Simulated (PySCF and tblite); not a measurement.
Results of a calculation; reference values are marked as such.
System: C5H10NS (charge -1), numbered as in [S-:1][CH2:2][C@H:3]1[CH2:4][CH2:5][NH:6][CH2:7]1.

Geometries: GFN2-xTB; energies: PBE0/pcSseg-1 + D3(BJ); zero-point and thermal terms from GFN2-xTB harmonic modes (soft modes blended into free rotors). Rate constants are transition-state-theory values, counting equivalent paths, without tunnelling. Programs: tblite and PySCF.

The ion is treated without a counter-ion.

Question: How high is the barrier to the pyramidal inversion at N6, through which structure does it pass, and what rate follows at 298 K?

Answer: The electronic barrier is 6.5 kcal/mol and ΔG‡(298 K) 4.7 kcal/mol, over a C1 saddle with an imaginary mode of 602i cm⁻¹ (GFN2-xTB). With 1 equivalent path, k is 2.3×10⁹ s⁻¹, a mean lifetime of the start of 430 ps against this motion. The end lies 1.6 kcal/mol above the start in free energy.

Run time: the calculation behind this (17 atoms in its input) took 1.7 min of wall time on one thread of Intel Xeon Platinum 8375C, with a peak memory of 0.83 GiB. The host was shared, so the time is rough.
